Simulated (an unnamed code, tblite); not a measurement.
Cost and result up the ladder for Al7P8H22⁺, a nanocrystal cut from wurtzite AlP (hydrogen-capped) (37 atoms). Total charge 1; singlet. Geometry: PBE-D4/def2-SVP.

```
atom   x (Å)   y (Å)   z (Å)
 Al1   0.581  -1.544  -4.154
  P2  -1.788  -1.501  -3.550
  P3   1.450  -0.178  -2.328
 Al4   0.205   1.569  -1.261
 Al5  -2.179  -1.815  -1.199
  P6  -1.733   0.396  -0.383
  P7   1.340   2.287   0.723
 Al8   0.345   3.757   2.398
 Al9  -2.294   0.717   1.927
 P10  -1.993   3.093   2.125
Al11   2.075  -2.082  -1.054
 P12  -0.139  -2.976  -0.549
 P13   2.807  -1.245   1.108
Al14   1.951   0.665   2.346
 P15  -0.271  -0.092   3.015
 H16   0.882  -1.007  -5.619
 H17   0.899  -3.028  -3.586
 H18  -2.529  -0.346  -3.946
 H19  -2.497  -2.505  -4.278
 H20   2.674   0.398  -2.795
 H21  -0.234   2.752  -2.232
 H22  -3.507  -2.528  -0.696
 H23  -2.824   1.102  -0.995
 H24   2.563   2.907   0.311
 H25   0.602   5.311   2.190
 H26   0.632   2.902   3.745
 H27  -3.623   0.030   2.460
 H28  -2.707   3.696   1.044
 H29  -2.770   3.571   3.224
 H30   3.111  -3.142  -1.622
 H31  -0.206  -4.326  -1.009
 H32  -0.251  -3.226   0.857
 H33   4.162  -0.862   0.849
 H34   3.079  -2.333   1.998
 H35   2.922   1.034   3.546
 H36  -0.332  -1.522   2.962
 H37  -0.405   0.072   4.428
```

The unnamed code on 2 threads of AMD EPYC 7R13 on a shared host and a share (18 GiB) of an NVIDIA H100 80GB HBM3; xTB runs through tblite. Times are rough, summed over both states, and most runs start from the orbitals of an earlier one. PBE0-D4/def2-TZVP serves as the yardstick here, not as an exact answer. The other state is a doublet.

The xTB rows come from tblite. LC-ωPBE has ω = 0.4 bohr⁻¹. Single mean-field runs in def2-TZVP are fitted with def2-universal-jkfit. HOMO above LUMO, or a gap near zero within one spin, warns that the state may not be the lowest or that an electron is smeared out.

Raw xTB energies of ions are shifted by several eV.

```
                          level  functions  wall time  vertical IE (eV)  difference from PBE0-D4/def2-TZVP (eV)                                     remarks
                       GFN2-xTB        157          –             14.80                                    3.30                                           –
                       GFN1-xTB        179          –             15.01                                    3.50                                           –
               PBE-D4/def2-TZVP        687       21 s             11.00                                   -0.51  gap within one spin near zero (+2 doublet)
PBE0-D4/def2-TZVP (with forces)        687       31 s             11.51                                    0.00                                           –
              LC-ωPBE/def2-TZVP        687       38 s             12.13                                    0.62                                           –
```
